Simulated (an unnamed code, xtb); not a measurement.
## Ranking isomers of CH8ClSi3+

7 gas-phase structures of CH8ClSi3+, found in a search over its isomers (lower ones may exist). Each was relaxed with GFN2-xTB; where two conformers were screened, the lower at r2SCAN-D4/def2-SVP is listed:

A. `[SiH3]C[SiH+][SiH2]Cl`, a singlet
B. `C[SiH2][Si+]([SiH3])Cl`, a singlet
C. a singlet given by its coordinates
D. `[SiH3]C[Si+]([SiH3])Cl`, a singlet
E. `C[Si+]([SiH3])[SiH2]Cl`, a singlet
F. `[SiH3][SiH+]C[SiH2]Cl`, a singlet
G. a singlet given by its coordinates

C (Å):

```xyz
13

C     1.3132    1.5196    0.6398
Cl    1.7535    1.3110   -2.4868
Si    0.0433   -0.0816   -2.0134
Si   -0.3629    0.6513    0.1929
Si    2.1597    2.5429   -0.7119
H     0.7452   -1.3201   -2.3399
H    -0.8035    0.3044   -3.1370
H    -0.6055   -0.4454    1.1308
H    -1.4388    1.6478    0.2273
H     2.0084    0.7431    0.9710
H     1.1532    2.1477    1.5167
H     1.4940    3.7849   -1.0750
H     3.6134    2.5386   -0.7388
```

Close contacts (Å): C1–Si4 1.94, C1–Si5 1.89, Cl2–Si3 2.26, Cl2–Si5 2.20, Si3–Si4 2.36, C1–H10 1.09, C1–H11 1.09, Si3–H6 1.46, Si3–H7 1.46, Si4–H8 1.46, Si4–H9 1.47, Si5–H12 1.46, Si5–H13 1.45.

G (Å):

```xyz
13

C     1.3763    1.4781   -0.8433
Cl    2.3455   -1.2309   -0.9609
Si   -0.4634    2.1709   -0.9113
Si    1.9419    0.4629   -2.3600
Si    1.7586    0.2692    0.5861
H    -0.6711    2.8548    0.3598
H    -0.5040    3.0604   -2.0674
H    -1.3386    1.0100   -1.0694
H     1.9811    2.3826   -0.7456
H     0.9289   -0.0900   -3.2441
H     3.2494    0.7311   -2.9370
H     0.6510   -0.3870    1.2609
H     2.9833    0.4526    1.3489
```

Close contacts (Å): C1–Si3 1.97, C1–Si4 1.91, C1–Si5 1.91, Cl2–Si4 2.23, Cl2–Si5 2.23, C1–H9 1.09, Si3–H6 1.46, Si3–H7 1.46, Si3–H8 1.46, Si4–H10 1.45, Si4–H11 1.45, Si5–H12 1.45, Si5–H13 1.45.

Estimate their order in r2SCAN-D4/def2-SVP energy at these geometries, lowest first.

Calculated order at r2SCAN-D4/def2-SVP: C (0.0), G (8.8), D (16.9), B (20.0), E (25.2), F (25.7), A (28.1) kcal/mol. Less than 1 kcal/mol parts E and F, so the order within that pair means little.

Energies above the lowest of each column, in kcal/mol; the last columns are at B3LYP/6-31G* geometries and were run for some of them only (a dash: not run or not comparable):

```json
{"structure": "C", "GFN2-xTB": "0.0", "HF/STO-3G": "0.0", "r2SCAN-D4/def2-SVP": "0.0", "B3LYP/6-31G*": "0.0", "CCSD(T)/def2-SVP + ΔMP2/def2-TZVPP": "0.0"}
{"structure": "G", "GFN2-xTB": "4.9", "HF/STO-3G": "20.6", "r2SCAN-D4/def2-SVP": "8.8", "B3LYP/6-31G*": "9.6", "CCSD(T)/def2-SVP + ΔMP2/def2-TZVPP": "4.9"}
{"structure": "D", "GFN2-xTB": "7.5", "HF/STO-3G": "36.6", "r2SCAN-D4/def2-SVP": "16.9", "B3LYP/6-31G*": "–", "CCSD(T)/def2-SVP + ΔMP2/def2-TZVPP": "–"}
{"structure": "B", "GFN2-xTB": "9.7", "HF/STO-3G": "32.6", "r2SCAN-D4/def2-SVP": "20.0", "B3LYP/6-31G*": "–", "CCSD(T)/def2-SVP + ΔMP2/def2-TZVPP": "–"}
{"structure": "E", "GFN2-xTB": "9.9", "HF/STO-3G": "34.6", "r2SCAN-D4/def2-SVP": "25.2", "B3LYP/6-31G*": "–", "CCSD(T)/def2-SVP + ΔMP2/def2-TZVPP": "–"}
{"structure": "F", "GFN2-xTB": "9.8", "HF/STO-3G": "41.5", "r2SCAN-D4/def2-SVP": "25.7", "B3LYP/6-31G*": "–", "CCSD(T)/def2-SVP + ΔMP2/def2-TZVPP": "–"}
{"structure": "A", "GFN2-xTB": "9.3", "HF/STO-3G": "44.3", "r2SCAN-D4/def2-SVP": "28.1", "B3LYP/6-31G*": "–", "CCSD(T)/def2-SVP + ΔMP2/def2-TZVPP": "–"}
```

Every level run on C puts it lowest or level with the lowest. Some further structures that were screened fall inside this span and aren't listed. Flexible structures stand in one conformer each, not always the lowest. Frequencies (B3LYP/6-31G*) were run for C, G alone. ΔMP2 is the change of the MP2 energy from the smaller to the larger basis.

Over these structures GFN2-xTB departs from r2SCAN-D4/def2-SVP by 5.3 kcal/mol on average once a common shift is removed. The r2SCAN-D4/def2-SVP energy: about 1.4 s on a shared host (unnamed code, xtb 6.7.1 (Pople sets with spherical d functions)).

Hardware for the timed runs behind this: 2 threads of Intel Xeon 6975P-C (Granite Rapids). The machines were shared with other jobs. The unnamed code was a development build.
